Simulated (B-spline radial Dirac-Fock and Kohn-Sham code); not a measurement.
# Lr⁸²⁺: scattering cross sections and density moments

System: lawrencium as Lr⁸²⁺, [Ar] 3d3.

Calculated with a radial B-spline solver, using configuration-average Dirac-Fock orbitals.

| Property | Result |
| --- | --- |
| Sum of ⟨r⟩ | 1.689 bohr |
| Sum of ⟨r²⟩ | 0.2011 bohr² |
| Sum of ⟨1/r⟩ | 705.90 per bohr |
| Langevin diamagnetic susceptibility | -0.159 × 10⁻⁶ cm³/mol |
| Lamb shielding (α²/3)Σ⟨1/r⟩ | 12530 ppm |

Coherent scattering is the Thomson cross section weighted by f₀², without anomalous dispersion; incoherent scattering is Klein-Nishina weighted by S. The Lamb formula is the non-relativistic shielding expression. Electron correlation is left out. A dash stands where the photon energy is too low for the impulse approximation behind that column.

| hν (keV) | coherent (b) | incoherent (b) | incoherent per electron (b) |
| --- | --- | --- | --- |
| 1 | 293.2 | – | – |
| 8.0478 | 284.9 | – | – |
| 10 | 280.4 | – | – |
| 20 | 247.1 | – | – |
| 30 | 205.5 | – | – |
| 100 | 58.78 | 5.383 | 0.256 |
| 500 | 4.584 | 5.375 | 0.256 |
| 1000 | 1.291 | 4.203 | 0.200 |

Incoherent scattering overtakes coherent scattering between 100 and 500 keV.
